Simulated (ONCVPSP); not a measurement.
# Scattering properties, ONCV potential for U (Z = 92)

* Element: U (Z = 92)
* Generator: ONCVPSP 4.0.1
* Type: optimised norm-conserving Vanderbilt (ONCV)
* Functional: PBEsol
* Relativity: scalar-relativistic
* Frozen core: [Xe] 4f14 5d10
* Valence charge: 14
* Reference configuration: 5f3 6s2 6p6 6d1.5 7s1.5
* Partial waves: 6s+7s: rc 2.45 bohr, ncon 4, nbas 8, qcut 5.2 1/bohr, 3 projectors, debl 2.3 Ha; 6p: rc 1.95 bohr, ncon 3, nbas 8, qcut 4.6 1/bohr, 2 projectors, debl 1.4 Ha; 6d: rc 3.45 bohr, ncon 3, nbas 7, qcut 4.7 1/bohr, 2 projectors, debl 2.5 Ha; 5f: rc 1.25 bohr, ncon 5, nbas 9, qcut 10.2 1/bohr, local
* Local potential: the f channel
* Core correction: polynomial model core, fcfact 0.45

The phase is arctan(r·R′/R) of the radial function R(r), unwrapped; energies in Ha, scanned from -3 to 5 Ha. A pole is an energy at which the radial function vanishes at the test radius. The pseudo phase is shifted by a multiple of π to meet the all-electron one at the reference energy, and phase errors are pseudo minus all-electron; the curves can meet again beyond the range given. Levels narrower than the energy grid can be missing from the lists of poles. Where the grid stepped over a known ghost or core level, its pole and its step of π were put in at the level’s energy.

```
channel  radius (bohr)  reference energy (Ha)  poles, all-electron       poles, pseudo  unbroken range about the reference energy with phases within 0.05 rad  phase error 1 Ha above the reference energy (rad)
      s           2.49                  -0.15          -1.59, 2.85  -2.05, -1.59, 2.85                                                             above -2.1                                             +0.000
      p           1.98                  -0.84                 0.63         -0.96, 0.63                                                             above -1.0                                             +0.000
      d           3.50                  -0.08           0.20, 2.27    0.20, 1.95, 2.27                                                              below 0.8                                             -0.079
      f           1.27                  -0.11                 2.92                2.99                                                        the whole range                                             +0.001
```

Note: ghosts flagged at negative energy: s at -55.8 eV, p at -26.2 eV; GHOST(+) flagged for d at 53.3 eV. A true bound ghost makes a file unfit for plane-wave use.

Phases in the p channel:

```csv
E (Ha),all-electron,pseudo
-2.98,1.168,4.308
-2.76,1.122,4.261
-2.54,1.059,4.199
-2.32,0.970,4.109
-2.10,0.837,3.975
-1.88,0.623,3.761
-1.66,0.271,3.409
-1.44,-0.222,2.916
-1.22,-0.685,2.455
-1.00,-0.991,2.149
-0.78,-1.178,-1.178
-0.56,-1.298,-1.297
-0.34,-1.380,-1.380
-0.12,-1.440,-1.440
0.10,-1.487,-1.487
0.32,-1.526,-1.526
0.54,-1.558,-1.558
0.76,-1.587,-1.587
0.98,-1.614,-1.614
1.20,-1.640,-1.640
1.42,-1.666,-1.665
1.64,-1.692,-1.692
1.86,-1.720,-1.720
2.08,-1.752,-1.751
2.30,-1.788,-1.788
2.52,-1.832,-1.832
2.74,-1.888,-1.888
2.96,-1.964,-1.964
3.18,-2.071,-2.073
3.40,-2.238,-2.243
3.62,-2.514,-2.529
3.84,-2.955,-2.990
4.06,-3.477,-3.525
4.28,-3.872,-3.914
4.50,-4.111,-4.144
4.72,-4.257,-4.285
4.94,-4.352,-4.377
```

The phases are scanned on a grid, which can step over a narrow ghost, so a range of agreement may be shorter than given.

Time and hardware: the ONCVPSP run behind this needed 12 s of wall time on one thread (processor not recorded). Command: `oncvpsp.x < U.dat > U.out`.
